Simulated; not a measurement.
Trial structure: AlGaBr2, start arrangement: one intended bridge.

```xyz
4

Al    -0.2730     0.0000    -2.0451
Ga    -0.2730     0.0000     0.3849
Br    -1.4830     0.0000     2.4903
Br     2.0289     0.0000    -0.8301
```
Charge 0, spin multiplicity 1.

**Question.** Where does a relaxation with B3LYP (VWN5)-D3(BJ)/def2-TZVP, restricted take it?

**Answer.** After 15 energy evaluations the energy has fallen by 98.9 kJ/mol and it ends as a complex of AlBr + BrGa (closest contact Ga2···Br4 3.4 Å). Against the start: No longer counted as bonds: Al1–Ga2 (2.43 → 3.46 Å), Ga2–Br4 (2.60 → 3.43 Å). The end point (Cs): very flat minimum (lowest mode 19 cm⁻¹; its symmetry is not resolved).

Final geometry:
```xyz
4

Al     0.3726     0.0000    -2.5355
Ga    -1.3748     0.0000     0.4472
Br    -0.8582     0.0000     2.7769
Br     1.8602     0.0000    -0.6886
```

Another start of this set ends 37.28 kJ/mol lower at this level ([Al]1<-[Br][Ga]<-[Br]1; C2v). Bonds are judged by distance (1.2 times the sum of covalent radii, 1.32 for bridging hydrogen, 1.5 where pieces are held stiffly; atoms across a flat four-ring of two O, N, S or halogen bridges, and doubly bridged s-block atoms, are not joined).
